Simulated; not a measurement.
One elementary step

Start structure (CH13FO3Si4, closed shell), relaxed at PBE0-D4/def2-TZVP:

```csv
atom,x (Å),y (Å),z (Å)
Si1,0.1551,0.1681,0.6839
O2,1.0051,-0.6079,-0.5166
Si3,2.5079,-1.2776,-0.6844
O4,-0.1963,1.6458,0.1385
Si5,-0.8701,2.6048,-1.0121
O6,-1.1869,-0.6889,0.9448
Si7,-2.5562,-1.3896,0.3693
C8,1.1664,0.2697,2.2179
H9,-0.0652,-0.6106,-1.8193
F10,-0.8164,-0.4855,-2.3735
H11,2.6827,-2.3751,0.2995
H12,2.5968,-1.8038,-2.0651
H13,3.5485,-0.2437,-0.4573
H14,-0.0578,2.5538,-2.2518
H15,-2.2626,2.1807,-1.2913
H16,-0.8688,3.9902,-0.4790
H17,-3.3568,-0.4087,-0.4013
H18,-3.3345,-1.8536,1.5451
H19,-2.2094,-2.5535,-0.4817
H20,2.0872,0.8323,2.0473
H21,1.4287,-0.7255,2.5845
H22,0.6028,0.7787,3.0028
```

The step: CH₁₂O₃Si₄ ([CH3][Si]([O][SiH3])([O][SiH3])[O][SiH3]) + HF → CH₉FO₂Si₃ ([CH3][Si]([F])([O][SiH3])[O][SiH3]) + SiH₄O ([OH][SiH3]); bonds formed: Si1–F10, O2–H9; bonds broken: Si1–O2, H9–F10. Basis: def2-TZVPP and def2-QZVPP; cores frozen in the correlated methods. Extrapolation: Hartree–Fock as exp(−7.88 √X), correlation as X^−2.97. Energies below are by CCSD(T) at an estimated basis limit (MP2 extrapolated from triple and quadruple zeta, plus CCSD(T) − MP2 in triple zeta).

(1) What are the electronic barrier and the energy of the step, from the start structure to the end structure? (To be estimated.)

T1 diagnostic: at most 0.013.

Answers

(1) The calculation gives: Barrier 29.55 kcal/mol; step energy -4.04 kcal/mol (downhill); reverse barrier, their difference, 33.59 kcal/mol. Barrier and step energy count from the start structure, the reverse barrier from the end structure.

The saddle point: One imaginary mode of 380i cm⁻¹.
```csv
pair,start (Å),saddle (Å),end (Å)
Si1–F10,3.27,1.98,1.61
O2–H9,1.69,1.05,0.96
Si1–O2,1.66,1.84,3.70
H9–F10,0.94,1.36,1.97
```

Zero-point energy (harmonic, PBE0-D4): ZPE is 88.50 kcal/mol at the start and 87.98 kcal/mol at the saddle, so the barrier goes from 29.55 to 29.02 kcal/mol.

Steps of this kind, hydrogen fluoride cutting a network bond, underlie vapour etching and the fluorination step of atomic layer etching. Here a small cluster stands in for the surface site.

Labels in which every atom is bracketed show which atoms are joined, not bond orders.

For scale, one of the runs: CCSD(T)/def2-TZVPP, 505 basis functions, launched by `dft run in.yaml --threads 5 --pin off --events-out ev --progress --plain --max-ram 66560MiB --backend cuda --devices 0, --max-vram 37GiB`. Hardware: 5 CPU threads of an AMD EPYC 7R13 and a share of one NVIDIA H100, shared host. Wall time 64 s; peak host memory 2.4 GiB.
